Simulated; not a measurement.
Ru3(CO)9Te2 (Te2Ru3C9O9). Total charge 0; singlet. Geometry PBE-D4/def2-SVP, basis def2-TZVP.

```csv
run,HOMO (eV),LUMO (eV)
A,-7.08,-3.32
B,-6.30,-3.97
C,-6.47,-4.00
D,-6.91,-3.48
E,-7.21,-3.35
```

In the def2 sets Ru, Te take a core potential; there is no spin–orbit coupling. B3LYP takes the VWN-RPA correlation. Single mean-field runs in def2-TZVP are fitted with def2-universal-jkfit.

Task: The runs used B3LYP, PBE, PBE0, r2SCAN, r2SCAN0. Estimate which is which.

Result: A PBE0 (25 % exact exchange); B PBE (0 % exact exchange); C r2SCAN (0 % exact exchange); D B3LYP (20 % exact exchange); E r2SCAN0 (25 % exact exchange). Exact exchange lowers occupied and raises empty levels; among semilocal functionals meta-GGAs tend to open the gap a little, and such runs are hard to tell apart. The gap grows from 2.33 eV (PBE) to 3.86 eV (r2SCAN0).

Cost: 5 timed runs behind this (inputs of 23 atoms) took 7 to 9.5 s of wall time each (median 8 s), on one NVIDIA H100 GPU, with 2 threads of AMD EPYC 7R13. The hosts and some GPUs were shared with other jobs. The program was a development build.
